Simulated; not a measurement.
`[CH3][AlH][SiH2]S[SiH3]` + `[SiH3]S` → `[SiH3]S[SiH2]S[SiH3]` + `[CH3][AlH2]`  (cleavage of the Si–Al bond)

Calculated with an electronic-structure code (gas phase, PBE0-D4/def2-TZVP geometries, no zero-point term in ΔE). CCSD(T)/CBS is the MP2 limit (def2-TZVPP, def2-QZVPP) plus CCSD(T) − MP2 in def2-TZVPP, frozen cores. This one scheme is used for every species. DFT in def2-TZVPP. B3LYP here is the variant with VWN-RPA as its local correlation; programs differ in this. One conformer a species, not always the lowest. Close contacts that the SMILES don't draw, and that count in the energies: H···Al 1.98 Å in `[CH3][AlH][SiH2]S[SiH3]`.

`[CH3][AlH][SiH2]S[SiH3]`:

Z-matrix (Å, degrees):
```
C
Al 1 1.957
H 1 1.093 2 112.1
H 1 1.096 2 109.7 3 119.0
H 1 1.093 2 112.1 3 -122.1
Si 2 2.481 1 115.2 3 -33.5
H 2 1.591 1 122.8 3 160.5
S 6 2.194 2 102.1 1 78.7
H 6 1.491 2 119.8 1 -163.1
H 6 1.490 2 115.7 1 -33.2
Si 8 2.098 6 90.5 2 34.6
H 11 1.483 8 112.1 6 -168.7
H 11 1.530 8 109.8 6 -53.0
H 11 1.483 8 114.5 6 63.8
```

`[SiH3]S`:

```xyz
6

Si    0.223    0.145   -0.456
S    -0.386    0.339    1.584
H     1.153   -0.997   -0.643
H     0.916    1.418   -0.768
H    -0.941   -0.033   -1.359
H    -0.966   -0.871    1.642
```

`[SiH3]S[SiH2]S[SiH3]`:

Cartesian coordinates in Å:
```
Si 0.181 -1.660 -1.525
S 1.504 -1.052 0.051
Si 0.020 -0.654 1.528
S -1.494 0.678 0.838
Si -0.200 2.247 0.156
H -0.930 -2.472 -0.968
H 1.004 -2.478 -2.449
H -0.366 -0.488 -2.248
H 0.763 -0.083 2.676
H -0.701 -1.889 1.918
H -1.028 3.477 0.145
H 0.303 1.971 -1.211
H 0.943 2.404 1.091
```

`[CH3][AlH2]`:

Z-matrix (Å, degrees):
```
C
Al 1 1.950
H 1 1.093 2 112.5
H 1 1.093 2 112.6 3 123.1
H 1 1.097 2 109.5 3 -118.4
H 2 1.590 1 120.6 3 29.8
H 2 1.590 1 120.6 3 -151.5
```

```csv
level,ΔE (kJ/mol)
r2SCAN-D4,-44.0
B3LYP-D4,-55.0
SCS-MP2/def2-QZVPP,-62.1
HF/CBS(def2),-66.4
```

What does CCSD(T)/CBS give? (Best estimate.)

Computed: -51.5 kJ/mol. The listed levels differ from it by 7.5, -3.5, -10.6, -14.9 kJ/mol.

Largest T1 diagnostic among the species: 0.012.

In def2-TZVPP, CCSD(T) changes the Hartree–Fock value by +19.3 kJ/mol (the triples alone add +1.4 kJ/mol) and MP2 changes it by +5.7 kJ/mol. The D4 term adds −9.2 kJ/mol with B3LYP and −4.9 kJ/mol with PBE0; it sums over pairs of atoms, weighted by their polarisabilities, and B3LYP, whose exchange is more repulsive, gets the larger term. From PBE to PBE0 (25 % exact exchange), in def2-TZVPP and without D4, ΔE moves by −5.7 kJ/mol.

CCSD(T)/CBS has its own doubt, a few kJ/mol and more with outer-core shells, so smaller differences from it don't rank the levels.

Wall times of runs on species here (6 to 14 atoms): B3LYP-D4/def2-TZVPP single point (4 runs), 1.7 to 8.5 s each on 2 to 4 threads, plus one NVIDIA H100 GPU for one of the runs; PBE0-D4/def2-TZVPP single point (4 runs), 1.2 to 5 s each on 2 to 4 threads, plus one NVIDIA H100 GPU for one of the runs; MP2/def2-QZVPP single point (3 runs), 5.5 to 33 s each on 2 to 4 threads, plus one NVIDIA H100 GPU for one of the runs; CCSD(T)/def2-TZVPP single point (4 runs), 6 s to 14 min each on 2 to 4 threads, plus one NVIDIA H100 GPU for one of the runs; PBE0-D4/def2-TZVP vibrational analysis (3 runs), 28 s to 3.8 min each on 2 to 4 threads; CCSD(T)/def2-QZVPP single point, 6.2 min on 2 threads. They ran on AMD EPYC 7R13 or Arm Neoverse V2 (where recorded). Some hosts and some GPUs were shared with other jobs. The program was a development build.
